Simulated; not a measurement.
All-electron atom: the francium ion Fr3+ in [Hg] 6p4.

All-electron calculation, scalar-relativistic Kohn-Sham, LDA (Slater exchange, Perdew-Wang correlation), spin-polarised, spherical densities, finite nucleus; open shells are filled with parallel spins first (spin-orbit coupling, left out, can overturn this in heavy ions); Fermi nuclear charge, rms radius 5.6951 fm. Program: a radial shooting solver on a logarithmic mesh with Libxc functionals.

Energy parts (hartree):
total: -24233.8128
kinetic: 27867.6714
electron-nucleus: -60773.3197
Hartree: 9086.3108
exchange-correlation: -414.4753

Orbitals (lengths in bohr, moments of r in powers of bohr):
orbital  occ.  eigenvalue (hartree)   <1/r>
1s up       1             -3721.256   111.2
1s down     1             -3721.254   111.2
2s up       1             -681.7450   26.19
2s down     1             -681.7438   26.19
2p up       3             -576.9906   22.50
2p down     3             -576.9888   22.50
3s up       1             -168.9454   9.689
3s down     1             -168.9438   9.689
3p up       3             -139.4079   8.635
3p down     3             -139.4062   8.635
3d up       5             -111.4373   8.063
3d down     5             -111.4358   8.063
4s up       1             -41.62655   4.207
4s down     1             -41.62417   4.207
4p up       3             -31.95116   3.746
4p down     3             -31.94860   3.746
4d up       5             -21.44135   3.380
4d down     5             -21.43856   3.380
4f up       7             -10.02429   3.019
4f down     7             -10.02132   3.020
5s up       1              -9.17970   1.845
5s down     1              -9.17342   1.845
5p up       3              -6.30796   1.592
5p down     3              -6.30083   1.593
5d up       5              -3.14797   1.275
5d down     5              -3.13512   1.279
6s up       1              -2.03981  0.7613
6s down     1              -1.99521  0.7655
6p up       3              -1.38525  0.6182
6p down     1              -1.33635  0.6173
7s up       0              -0.71016  0.3555
7s down     0              -0.69150  0.3479
5f up       0              -0.63030  0.6236
5f down     0              -0.59272  0.6229

The highest occupied level is 6p down at -36.364 eV. The electron density at the nucleus is 4.44e+06 e/bohr^3 (large components only). Spin moment in Bohr magnetons: 2. The spin density at the nucleus is -13.29 e/bohr^3 (1s -1.40, 2s 0.38, 3s 0.30, 4s -0.05, 5s -0.30, 6s -12.22).

The calculation behind this took 0.31 s of wall time on one thread (processor not recorded).
